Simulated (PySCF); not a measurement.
C₆ coefficients of unlike pairs at UHF

Calculated with PySCF 2.14 from the dipole response of each species, C₆(A,B) = (3/π) ∫ α_A(iu) α_B(iu) du, in atomic units, from isotropic polarisabilities. For ions this is the dispersion term alone; charge-induced terms of lower order in 1/R come first.

| species | configuration | basis | relativity | α (bohr³) | C₆ (like pair) |
| --- | --- | --- | --- | --- | --- |
| At⁺ | [Xe] 4f14 5d10 6s2 6p4 (3P) | aug-cc-pVQZ-DK3 (10s9p7d4f2g) | spin-free X2C | 23.58 | 232.9 |
| F⁺ | [He] 2s2 2p4 (3P) | aug-cc-pVTZ-DK (5s4p3d2f) | spin-free X2C | 1.722 | 3.166 |
| Fr⁺ | [Rn] (1S) | aug-cc-pVTZ-X2C (10s9p7d4f) | spin-free X2C | 19.32 | 191.4 |
| B²⁺ | [He] 2s1 (2S) | aug-cc-pCVTZ-DK (7s6p4d2f) | spin-free X2C | 7.912 | 11.12 |

(1) Estimate C₆ for Fr⁺ with At⁺.

No spin-orbit coupling is included, so At⁺, close to jj coupling, stand for model states.

The other pairs:

| pair | C₆ |
| --- | --- |
| F⁺, At⁺ | 24.97 |
| B²⁺, F⁺ | 4.311 |
| Fr⁺, F⁺ | 23.17 |
| B²⁺, Fr⁺ | 40.94 |
| B²⁺, At⁺ | 46.83 |

## Answers

(1) The integral gives 210.4. The combination rule 2 C_A C_B / (C_A α_B/α_A + C_B α_A/α_B) gives 210.1 and the geometric mean 211.2.
